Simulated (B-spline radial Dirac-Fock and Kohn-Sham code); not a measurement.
**Compton profile of Rf⁶⁰⁺**

System: Rf⁶⁰⁺, [Kr] 4d8 (predicted ground configuration).

Calculated with an atomic code on a B-spline grid, using the impulse approximation on Dirac-Fock densities. pz is in atomic units of momentum; subshell profiles are per electron, for a selection of subshells; open shells are spread over both j values by their weights.

```
 pz   J total   J 2s1/2   J 2p1/2   J 4d3/2   J 4d5/2
  0     1.466    0.0219    0.0103    0.0423    0.0434
0.8     1.461    0.0219    0.0103    0.0423    0.0434
  1     1.458    0.0219    0.0103    0.0423    0.0434
1.2     1.455    0.0219    0.0103    0.0423    0.0434
1.4     1.450    0.0219    0.0103    0.0422    0.0434
1.6     1.445    0.0218    0.0103    0.0422    0.0434
1.8     1.440    0.0218    0.0103    0.0422    0.0434
  2     1.434    0.0218    0.0103    0.0422    0.0434
2.5     1.415    0.0217    0.0103    0.0422    0.0433
  3     1.391    0.0215    0.0103    0.0422    0.0433
  4     1.331    0.0212    0.0103    0.0418    0.0429
  5     1.253    0.0209    0.0103    0.0409    0.0418
  7     1.060    0.0199    0.0103    0.0362    0.0365
 10    0.7657    0.0179    0.0103    0.0227    0.0219
 15    0.4648    0.0140    0.0100   0.00548   0.00501
 20    0.3136    0.0100   0.00950   0.00253   0.00269
 30    0.1493   0.00415   0.00776   0.00187   0.00182
 40   0.07654   0.00149   0.00565  0.000730  0.000637
 60   0.02621  0.000510   0.00251  8.54e-05  6.26e-05
100  0.006669  0.000400  0.000486  2.69e-06  1.44e-06
```

J(0) = 1.466. The 4p3/2 subshell gives the largest part, 16 %.

Mean momentum ⟨p⟩ by subshell (a.u.): 1s1/2 145, 2s1/2 51.2, 2p1/2 65.6, 2p3/2 47.9, 3s1/2 24.9, 3p1/2 29.5, 3p3/2 24.4, 3d3/2 29.1, 3d5/2 27.7, 4s1/2 14.7, 4p1/2 16.5, 4p3/2 14.6, 4d3/2 16.5, 4d5/2 16.0.
